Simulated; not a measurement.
Reactions of `O=[C](S)[SbH2]`.

Gas-phase electronic energies from the program, PBE0-D4/def2-TZVP geometries. CBS: MP2 limit from def2 TZ/QZ plus the TZ coupled-cluster correction, frozen cores. This one scheme is used for every species, atoms too. DFT in def2-TZVPP. Open shells (•) are unrestricted, without spin–orbit coupling. Spin–orbit coupling would lower the free atoms: a little for C, O, S. def2 core potentials past Kr. For Sb, Se, Te outer-core shells are correlated without core-valence functions, so the limit isn't a true one: a few kJ/mol of doubt a bond, and 10 to 20 or more in all where bonds break to atoms. Scalar relativity is left out up to krypton. One conformer a species, not always the lowest.

```tsv
reaction	MP2/CBS(def2) (eV)	PBE0-D4 (eV)
`O=[C](S)[SbH2]` + H₂Se → `O=C(S)[SeH]` + `[SbH3]`	0.10	0.02
`O=[C](S)[SbH2]` + `N[SiH2][TeH]` → `N[SiH2][SbH2]` + `O=C(S)[TeH]`	0.36	0.33
`O=[C](S)[SbH2]` → C• + 3 H• + O• + S• + Sb•	23.11	22.79
`O=[C](S)[SbH2]` + `C#CO[SiH3]` → `[SiH3][O][SbH2]` + `C#CC(=O)S`	-1.05	-0.86
`O=[C](S)[SbH2]` + `C[CH](C)[AlH][OH]` → `C[CH](C)[SbH2]` + `O=[C](S)[AlH][OH]`	-0.10	-0.02
`O=[C](S)[SbH2]` + `[CH3][AlH][OH]` → `[OH][SbH2]` + `[CH3][AlH][C](=O)S`	1.50	1.41
`O=[C](S)[SbH2]` + `BN` → `BNC(=O)S` + `[SbH3]`	0.02	-0.14
`O=[C](S)[SbH2]` + `C=N[SiH2][TeH]` → `C=N[SiH2][SbH2]` + `O=C(S)[TeH]`	0.33	0.29
```

Q: Give the CCSD(T)/CBS values in the same order. (An estimate is asked.)

A: Computed: 0.10, 0.36, 22.76, -1.01, -0.10, 1.41, -0.03, 0.33 eV.

Largest T1 diagnostic: 0.017, for `O=[C](S)[AlH][OH]`.

Wall-clock times of runs on species here (3 to 14 atoms): PBE0-D4/def2-TZVPP single point (20 runs), 0.35 to 4.4 s each; PBE0-D4/def2-TZVP relaxation (20 runs), 1.9 s to 2.1 min each; CCSD(T)/def2-TZVPP single point (20 runs), 1.4 s to 3.2 min each; PBE0-D4/def2-TZVP vibrational analysis (17 runs), 3.5 s to 3.1 min each. They ran on 2 to 4 threads of various AMD EPYC, Arm Neoverse and Intel Xeon processors (where recorded). Some hosts were shared with other jobs. The program was a development build.
